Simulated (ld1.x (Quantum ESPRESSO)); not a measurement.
PBE ultrasoft dataset for Th (Z = 90), scalar-relativistic all-electron reference.

```
Element                 : thorium (Th)
Generator               : ld1.x (Quantum ESPRESSO) 7.5
Type                    : ultrasoft
Functional              : PBE
Relativity              : scalar-relativistic
Frozen core             : [Xe] 4f14 5d10 6s2
Valence charge          : 10
Reference configuration : 5f0 6p6 6d2 7s2 7p0
Partial waves           : 7s (bound): rcut 2.80, rcutus 3.90 bohr; 7s channel at 0.95 Ry: rcut 2.80, rcutus 3.90 bohr; 6p (bound): rcut 2.40, rcutus 3.05 bohr; 7p (bound, empty): rcut 2.40, rcutus 3.05 bohr; 6d (bound): rcut 3.60, rcutus 4.35 bohr; 6d channel at 3.6 Ry: rcut 3.60, rcutus 4.35 bohr; 5f (bound, empty): rcut 1.20, rcutus 1.65 bohr; 5f channel at 0.25 Ry: rcut 1.20, rcutus 1.65 bohr
Local potential         : all-electron potential smoothed inside 1.25 bohr (lloc = -1)
Core correction         : none
Augmentation charge     : built from norm-conserving waves at rcut, not smoothed further
```

All-electron outer shells of the reference configuration (PBE, scalar-relativistic, ld1.x):

| shell | level (eV) | outermost node (bohr) | outermost maximum (bohr) |
| --- | --- | --- | --- |
| 5d | -90.90 | 0.44 | 0.83 |
| 6s | -45.89 | 0.81 | 1.42 |
| 6p | -23.33 | 0.93 | 1.67 |
| 7s | -4.41 | 1.82 | 3.53 |
| 5f | -3.80 | 0.46 | 1.15 |
| 6d | -3.08 | 1.13 | 2.43 |
| 7p | -1.25 | 2.27 | 4.89 |

(1) Is a potential produced?

Answers

(1) No. ld1.x (Quantum ESPRESSO) 7.5 stopped with "run_pseudo: Errors in PS-KS equation": the pseudo-atom solver did not find the valence states with the expected number of nodes, which is the usual sign of a ghost state. Before that it printed "Warning: n=1, l=0 expected 0 nodes, found 1".

Time and hardware: the calculation behind this lasted 1.6 s of wall time on one thread (processor not recorded).
